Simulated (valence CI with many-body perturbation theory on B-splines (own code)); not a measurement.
## Level structure of Cn CVIII

Method: relativistic CI+MBPT: three valence electrons over a frozen Dirac-Fock core [He], a basis of 11 s, 11 p, 9 d, 7 f, 5 g, 2 h, 1 i functions for each j, with the one-electron correlation potential Σ1 (screened to all orders), the two-electron term Σ2, the three-electron term Σ3, Breit, model QED; selected single and double excitations, second order for the rest (own B-spline code, finite nucleus).

No measured spectrum was set against this ion. As an estimate, large intervals hold to a few tenths of a per cent, small ones and those within an open d or f shell to about a per cent. The start configuration was taken from a lighter ion of the sequence.

Levels 46 to 90 of 99, with energies above the lowest level, (2s^2 2p1/2) J=1/2. "Leading %" is the weight of the configuration and term that name the level; weights of strongly mixed levels are sums over their largest components and can fall short. In the jj column 3d3/2^4 stands for four electrons in 3d with j = 3/2. Lifetimes count E1, E2, E3, M1 and M2 decay at the calculated energies, and are blank where another channel may lead or the interval is too uncertain; long ones can be off by a factor of two.

| No. | Configuration | Term | J | E (eV) | Leading % | Leading jj | Lifetime | g |
| --- | --- | --- | --- | --- | --- | --- | --- | --- |
| 46 | 2s2p4s | ⁴P° | 1/2 | 41663 | 82 | 2s 2p1/2 4s (100 %) | 620 as | 2.262 |
| 47 | 2s2p4s | ⁴P° | 3/2 | 41698 | 56 | 2s 2p1/2 4s (100 %) | 595 as | 1.455 |
| 48 | 2s2p4p | ⁴D | 1/2 | 41707 | 70 | 2s 2p1/2 4p1/2 (100 %) | 599 as | 0.287 |
| 49 | 2s2p4s | ²P° | 1/2 | 41717 | 92 | 2s 2p1/2 4s (100 %) | 651 as | 0.647 |
| 50 | 2s2p4p | ⁴D | 3/2 | 41741 | 38 | 2s 2p1/2 4p1/2 (100 %) | 410 as | 1.010 |
| 51 | 2s2p4p | ⁴P | 1/2 | 41772 | 42 | 2s 2p1/2 4p1/2 (100 %) | 586 as | 1.733 |
| 52 | 2p²4s | ⁴P | 1/2 | 42221 | 44 | 2p1/2^2 4s (98 %) | 664 as | 1.972 |
| 53 | 2p²4p | ²P° | 1/2 | 42260 | 48 | 2p1/2^2 4p1/2 (98 %) | 313 as | 0.634 |
| 54 | 2s2p3s | ⁴P° | 5/2 | 42820 | 100 | 2s 2p3/2 3s (100 %) | 567 as | 1.508 |
| 55 | 2s²4p | ²P° | 3/2 | 42821 | 86 | 2s^2 4p3/2 (86 %) | 1.44 fs | 1.315 |
| 56 | 2s²4d | ²D | 3/2 | 42863 | 98 | 2s^2 4d3/2 (98 %) | 198 as | 0.778 |
| 57 | 2s2p3s | ²P° | 3/2 | 42888 | 63 | 2s 2p3/2 3s (87 %) | 357 as | 1.330 |
| 58 | 2s2p3p | ²D | 5/2 | 42976 | 44 | 2s 2p3/2 3p1/2 (98 %) | 266 as | 1.242 |
| 59 | 2s2p3p | ⁴P | 3/2 | 42987 | 44 | 2s 2p3/2 3p1/2 (98 %) | 651 as | 1.560 |
| 60 | 2s2p3s | ²P° | 1/2 | 43006 | 89 | 2s 2p3/2 3s (100 %) | 220 as | 0.802 |
| 61 | 2s2p3s | ²P° | 3/2 | 43029 | 83 | 2s 2p3/2 3s (99 %) | 368 as | 1.331 |
| 62 | 2s2p4p | ²D | 3/2 | 43107 | 31 | 2s 2p1/2 4p3/2 (90 %) | 961 as | 1.232 |
| 63 | 2s2p3p | ²P | 1/2 | 43137 | 21 | 2s 2p1/2 4p3/2 (54 %) | 331 as | 1.322 |
| 64 | 2s2p4p | ⁴P | 3/2 | 43138 | 20 | 2s 2p1/2 4p3/2 (67 %) | 742 as | 1.293 |
| 65 | 2s2p4d | ⁴F° | 3/2 | 43140 | 56 | 2s 2p1/2 4d3/2 (100 %) | 398 as | 0.687 |
| 66 | 2s2p4p | ⁴D | 5/2 | 43148 | 32 | 2s 2p1/2 4p3/2 (82 %) | 1.75 fs | 1.252 |
| 67 | 2s2p3p | ²P | 1/2 | 43158 | 23 | 2s 2p3/2 3p1/2 (51 %) | 290 as | 1.310 |
| 68 | 2s2p3p | ²D | 3/2 | 43163 | 32 | 2s 2p3/2 3p1/2 (56 %) | 373 as | 0.995 |
| 69 | 2s²4d | ²D | 5/2 | 43163 | 82 | 2s^2 4d5/2 (82 %) | 275 as | 1.194 |
| 70 | 2s²4f | ²F° | 5/2 | 43172 | 51 | 2s^2 4f5/2 (51 %) | 593 as | 0.889 |
| 71 | 2s²4f | ²F° | 5/2 | 43177 | 47 | 2s 2p1/2 4d3/2 (52 %) | 571 as | 0.895 |
| 72 | 2s2p4d | ²D° | 3/2 | 43183 | 29 | 2s 2p1/2 4d3/2 (100 %) | 200 as | 0.983 |
| 73 | 2s2p4d | ⁴D° | 1/2 | 43186 | 51 | 2s 2p1/2 4d3/2 (100 %) | 164 as | 0.498 |
| 74 | 2p²3s | ⁴P | 3/2 | 43310 | 88 | 2p1/2 2p3/2 3s (99 %) | 440 as | 1.599 |
| 75 | 2s²4f | ²F° | 7/2 | 43310 | 98 | 2s^2 4f7/2 (98 %) | 512 as | 1.123 |
| 76 | 2p²3s | ²D | 5/2 | 43318 | 66 | 2p1/2 2p3/2 3s (99 %) | 405 as | 1.242 |
| 77 | 2p²3s | ²P | 1/2 | 43335 | 63 | 2p1/2 2p3/2 3s (95 %) | 256 as | 1.254 |
| 78 | 2p²3s | ²D | 3/2 | 43340 | 61 | 2p1/2 2p3/2 3s (96 %) | 267 as | 0.889 |
| 79 | 2p²3p | ⁴P° | 1/2 | 43392 | 50 | 2p1/2 2p3/2 3p1/2 (100 %) | 147 as | 1.696 |
| 80 | 2p²3p | ⁴D° | 3/2 | 43394 | 52 | 2p1/2 2p3/2 3p1/2 (100 %) | 150 as | 1.066 |
| 81 | 2p²3p | ²F° | 5/2 | 43397 | 51 | 2p1/2 2p3/2 3p1/2 (100 %) | 157 as | 0.975 |
| 82 | 2s2p4d | ⁴D° | 5/2 | 43439 | 29 | 2s 2p1/2 4d5/2 (100 %) | 251 as | 1.234 |
| 83 | 2s2p4f | ⁴G | 5/2 | 43450 | 42 | 2s 2p1/2 4f5/2 (100 %) | 479 as | 0.842 |
| 84 | 2s2p4d | ²F° | 7/2 | 43474 | 44 | 2s 2p1/2 4d5/2 (100 %) | 263 as | 1.185 |
| 85 | 2s2p4d | ²F° | 5/2 | 43480 | 36 | 2s 2p1/2 4d5/2 (100 %) | 248 as | 1.125 |
| 86 | 2s2p4d | ²P° | 3/2 | 43483 | 40 | 2s 2p1/2 4d5/2 (100 %) | 253 as | 1.170 |
| 87 | 2s2p4f | ²G | 7/2 | 43486 | 42 | 2s 2p1/2 4f5/2 (100 %) | 488 as | 0.939 |
| 88 | 2s2p4f | ⁴G | 5/2 | 43489 | 32 | 2s 2p1/2 4f5/2 (100 %) | 476 as | 0.872 |
| 89 | 2s2p4f | ⁴F | 3/2 | 43490 | 45 | 2s 2p1/2 4f5/2 (100 %) | 468 as | 0.692 |
| 90 | 2p²3p | ²P° | 3/2 | 43527 | 42 | 2p1/2 2p3/2 3p1/2 (96 %) | 153 as | 1.247 |

Time and hardware: the calculation behind this took 3.2 min of wall time on one thread of Intel Xeon Platinum 8259CL (Skylake/Cascade Lake). The host was shared with other jobs.
